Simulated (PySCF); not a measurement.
Cartesian coordinates in Å; atom numbers follow the order of the lines, from 1:
```xyz
22

C     2.5447   -0.0736    0.1557
C     1.5654   -0.2755    1.3319
C     0.4340    0.3875    0.5079
C    -0.7656   -0.4870    0.2020
C    -1.6552   -0.8553    1.4193
Ge   -3.2066   -0.8766    0.1975
C    -1.8067    0.1199   -0.7761
C     1.4271    0.6124   -0.6590
H     3.4106    0.5659    0.3809
H     2.9259   -1.0058   -0.2867
H     1.3693   -1.3255    1.5992
H     1.8356    0.2597    2.2539
H     0.0718    1.3305    0.9534
H    -0.3964   -1.4307   -0.2434
H    -1.7442   -0.0045    2.1153
H    -1.3621   -1.7464    1.9907
H    -3.5462   -2.2594   -0.3931
H    -4.5058   -0.1551    0.6085
H    -1.6275   -0.0438   -1.8473
H    -1.9311    1.2016   -0.6012
H     1.6162    1.6677   -0.9041
H     1.1478    0.0968   -1.5910
```

Geometry: PBE0-D3(BJ)/def2-SVP; GIAO shifts from PySCF 2.14.0 with density-fitted response routines, gas phase, non-relativistic, averaged over equivalent atoms.

At KT3/pcSseg-1 (230 basis functions, 2.7 min wall time on 1 thread of an Intel Xeon, shared host):
```json
{"atoms": "C4", "δ (ppm)": "49.2"}
{"atoms": "C3", "δ (ppm)": "47.8"}
{"atoms": "C2/C8", "δ (ppm)": "29.2"}
{"atoms": "C5/C7", "δ (ppm)": "22.1"}
{"atoms": "C1", "δ (ppm)": "19.6"}
{"atoms": "Ge6", "δ (ppm)": "-146.1"}
{"atoms": "H18", "δ (ppm)": "4.54"}
{"atoms": "H17", "δ (ppm)": "4.41"}
{"atoms": "H14", "δ (ppm)": "2.46"}
{"atoms": "H12/H21", "δ (ppm)": "2.27"}
{"atoms": "H13", "δ (ppm)": "1.97"}
{"atoms": "H10", "δ (ppm)": "1.93"}
{"atoms": "H9", "δ (ppm)": "1.89"}
{"atoms": "H16/H19", "δ (ppm)": "1.70"}
{"atoms": "H11/H22", "δ (ppm)": "1.70"}
{"atoms": "H15/H20", "δ (ppm)": "1.01"}
```

Referencing at the same level of theory: 13C (182.31 ppm), 1H (31.32 ppm) vs TMS; 73Ge (1320.18 ppm) against GeMe4.

Task: What do these become at PBE0/pcSseg-1?

Result: 
```
  atoms  δ at PBE0/pcSseg-1  change
     C4                46.6    -2.6
     C3                44.6    -3.2
  C2/C8                26.0    -3.2
  C5/C7                20.2    -1.9
     C1                15.9    -3.7
    Ge6              -147.8    -1.7
    H18                4.63   +0.09
    H17                4.53   +0.12
    H14                2.29   -0.17
H12/H21                2.14   -0.13
    H13                1.81   -0.16
    H10                1.85   -0.08
     H9                1.82   -0.07
H16/H19                1.58   -0.12
H11/H22                1.56   -0.14
H15/H20                0.94   -0.07
```

Scale: 13C (184.41 ppm) and 1H (31.27 ppm) against TMS; 73Ge (1330.28 ppm) against GeMe4 (reference shieldings calculated alike).

The largest change is at C1 (sp3 CH2 in a ring). Cost: 230 basis functions, 2.1 min wall time on 1 thread of an Intel Xeon, shared host. The order of the carbon signals is the same at both levels.

Relativistic effects, spin–orbit coupling among them, are left out; they matter for Ge and for the light atoms bonded to it.
